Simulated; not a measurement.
Reaction (redistribution): `B[SiH](F)F` + `N[Si]1(O)C[SiH2]1` → `B[SiH](N)F` + `O[Si]1(F)C[SiH2]1`

Isolated molecules relaxed with PBE0-D4/def2-TZVP; ΔE leaves out vibrations. CCSD(T)/CBS adds triple-zeta CCSD(T) − MP2 to the extrapolated MP2 energy (def2 sets, frozen cores). DFT in def2-TZVPP. B3LYP here is the variant with VWN-RPA as its local correlation; programs differ in this. One conformer a species, not always the lowest.

```tsv
level	ΔE (kJ/mol)	difference from CCSD(T)/CBS
r2SCAN-D4	-1.9	-1.1
PBE0-D4	-2.1	-1.3
r2SCAN	-2.3	-1.5
PBE0	-3.1	-2.3
B3LYP	-4.9	-4.1
SCS-MP2/def2-TZVPP	0.3	1.1
CCSD(T)/def2-TZVPP	-0.3	0.5
MP2/def2-QZVPP	0.7	1.5
HF/CBS(def2)	-1.1	-0.3
MP2/CBS(def2)	0.3	1.1
CCSD(T)/CBS	-0.8	0
```

Largest T1 diagnostic among the species: 0.013.

CCSD(T)/CBS has its own doubt, a few kJ/mol and more with outer-core shells, so smaller differences from it don't rank the levels.

Wall-clock times of runs on species here: CCSD(T)/def2-TZVPP single point (4 runs), 41 s to 2.7 min each. They ran on 2 to 4 threads of various Arm Neoverse and Intel Xeon processors. Shared hosts; development build.
